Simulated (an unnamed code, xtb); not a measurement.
**C2H5AlF: which of two structures lies lower**

We compare a, `C[CH2][Al][F]`, a doublet, with b, a doublet given by its coordinates. Both are isolated molecules in the gas phase, relaxed with B3LYP-D3(BJ)/def2-SVP; the shapes shown needn't be the lowest conformers.

a (Å):

```xyz
9

C    -0.3708    0.4291    0.3802
C    -1.3964    1.0836   -0.5470
Al   -0.0550   -1.5335    0.1747
F     1.0790   -2.1908    1.2236
H    -1.4934    2.1653   -0.3516
H    -0.6431    0.5572    1.4453
H    -1.1203    0.9687   -1.6080
H     0.6313    0.8852    0.2669
H    -2.3985    0.6405   -0.4257
```

b (Å):

```xyz
9

C    -2.0221   -0.4363   -1.7028
C    -0.8723   -0.4743   -0.8262
Al   -1.5471   -2.4158   -1.2181
F    -2.4975   -3.0622    0.0007
H    -1.8837   -0.2371   -2.7713
H    -3.0062   -0.1878   -1.2898
H     0.1291   -0.3034   -1.2368
H    -1.0001   -0.2540    0.2396
H    -0.8091   -3.3639   -2.2270
```

Close contacts (Å): C1–C2 1.45, C1–Al3 2.09, C2–Al3 2.09, Al3–F4 1.68, C1–H5 1.10, C1–H6 1.10, C2–H7 1.10, C2–H8 1.10, Al3–H9 1.57.

Problem. Estimate which is lower in electronic energy at CCSD(T)/def2-SVP + ΔMP2/def2-TZVPP, and by roughly how much.

Solution. The CCSD(T)/def2-SVP + ΔMP2/def2-TZVPP calculation puts structure a lower, by 35.1 kJ/mol.

The same difference at several levels:

| level | geometry | E(b) − E(a) (kJ/mol) | departure from the last row (kJ/mol) | job, with rough time for the two |
| --- | --- | --- | --- | --- |
| GFN2-xTB | GFN2-xTB | +4.0 | −31.1 | optimisation |
| HF/STO-3G | GFN2-xTB | +43.7 | +8.6 | single point, 0.2 s |
| r2SCAN-D4/def2-SVP | GFN2-xTB | +35.9 | +0.8 | single point, 4.4 s |
| B3LYP-D3(BJ)/def2-SVP | B3LYP-D3(BJ)/def2-SVP | +31.6 | −3.4 | optimisation, 33 s |
| HF/def2-SVP | B3LYP-D3(BJ)/def2-SVP | +49.3 | +14.2 | part of the CCSD(T) run |
| MP2/def2-SVP | B3LYP-D3(BJ)/def2-SVP | +43.8 | +8.7 | part of the CCSD(T) run |
| CCSD(T)/def2-SVP | B3LYP-D3(BJ)/def2-SVP | +40.5 | +5.5 | single point |
| CCSD(T)/def2-SVP + ΔMP2/def2-TZVPP | B3LYP-D3(BJ)/def2-SVP | +35.1 |  | single point, 25 s |

The levels shown agree on the order. The largest departure from CCSD(T)/def2-SVP + ΔMP2/def2-TZVPP is that of GFN2-xTB, 31.1 kJ/mol. The last row adds to CCSD(T) the change of the MP2 difference between the two basis sets, here −5.5 kJ/mol.

With harmonic frequencies from B3LYP-D3(BJ)/def2-SVP (ideal gas, rigid rotor, one conformer each, 298.15 K, 1 atm): on the last row, ΔE + ΔZPE = +21.7 kJ/mol. A mode under 50 cm⁻¹ makes harmonic enthalpies and free energies unreliable, so none is given.

Open shells are spin-unrestricted. The correlated steps freeze 8 core orbitals. Run with the unnamed code, xtb 6.7.1; the last row on 2 threads of Arm Neoverse V2 on a shared host.
